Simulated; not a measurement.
Consider the homolysis of the Al–Si bond: `C[O][Al]([CH3])[SiH3]` → `C[O][Al][CH3]`• + `[SiH3]`•.

Gas-phase electronic energies from the program, PBE0-D4/def2-TZVP geometries. CCSD(T)/CBS adds triple-zeta CCSD(T) − MP2 to the extrapolated MP2 energy (def2 sets, frozen cores). This one scheme is used for every species. DFT in def2-TZVPP. No spin–orbit coupling; open shells (•) take unrestricted orbitals. Each species was taken in one conformer, which may not be the lowest.

`C[O][Al]([CH3])[SiH3]`:

```xyz
14

C     1.865    0.937    1.314
O     1.329   -0.195    0.698
Al   -0.077   -0.525   -0.183
C    -0.321   -2.343   -0.826
Si   -1.659    1.320   -0.572
H     2.024    0.745    2.381
H     2.835    1.185    0.871
H     1.216    1.817    1.221
H     0.527   -2.980   -0.563
H    -0.439   -2.365   -1.914
H    -1.227   -2.790   -0.405
H    -1.641    1.752   -2.001
H    -1.369    2.531    0.249
H    -3.062    0.912   -0.271
```

`C[O][Al][CH3]`•:

Z-matrix (Å, degrees):
```
C
O 1 1.396
H 1 1.098 2 112.6
H 1 1.095 2 110.2 3 -120.6
H 1 1.095 2 110.2 3 120.6
Al 2 1.693 1 137.4 3 0.4
C 6 1.974 2 118.5 1 0.5
H 7 1.095 6 109.3 2 65.7
H 7 1.095 6 109.6 2 -52.4
H 7 1.091 6 112.9 2 -173.6
```

`[SiH3]`•:

```xyz
4

Si   -0.313   -0.120   -0.036
H     0.020    0.649   -1.264
H     0.596   -1.283    0.134
H    -0.302    0.754    1.166
```

```csv
level,ΔE (eV)
PBE0-D4,3.08
r2SCANh-D4,2.96
MP2/def2-TZVPP,3.08
CCSD/def2-TZVPP,3.08
```

(1) What does CCSD(T)/CBS give? (Estimate.)

Largest T1 diagnostic among the species: 0.015.

## Answers

(1) Computed: +3.24 eV. The listed levels differ from it by -0.16, -0.28, -0.16, -0.16 eV.

At CCSD(T), def2-SVP lies −0.21 eV from the extrapolated value and def2-TZVPP −0.10 eV: correlation converges slowly with the basis, and small sets miss more of it in the bonded molecule than in its fragments. From BLYP to BHLYP (50 % exact exchange), in def2-TZVPP and without D4, ΔE moves by +0.13 eV. In def2-TZVPP, CCSD(T) changes the Hartree–Fock value by +0.92 eV (the triples alone add +0.06 eV) and MP2 changes it by +0.86 eV; breaking electron pairs costs correlation energy, which Hartree–Fock lacks.

CCSD(T)/CBS has its own doubt, a few kJ/mol and more with outer-core shells, so smaller differences from it don't rank the levels.

Wall-clock times of runs on species here (4 to 14 atoms): PBE0-D4/def2-TZVPP single point (3 runs), 0.6 to 3.9 s each; CCSD(T)/def2-SVP single point (3 runs), 0.41 to 7 s each; r2SCANh-D4/def2-TZVPP single point (3 runs), 1.1 to 6.5 s each; PBE0-D4/def2-TZVP vibrational analysis (3 runs), 19 s to 3.8 min each; PBE0-D4/def2-TZVP relaxation (3 runs), 2 s to 2.7 min each; CCSD(T)/def2-TZVPP single point (3 runs), 2.5 s to 7.6 min each. They ran on 2 to 4 threads of AMD EPYC 7R13 or Intel Xeon Platinum 8259CL (where recorded). Some hosts were shared, and the program was a development build.
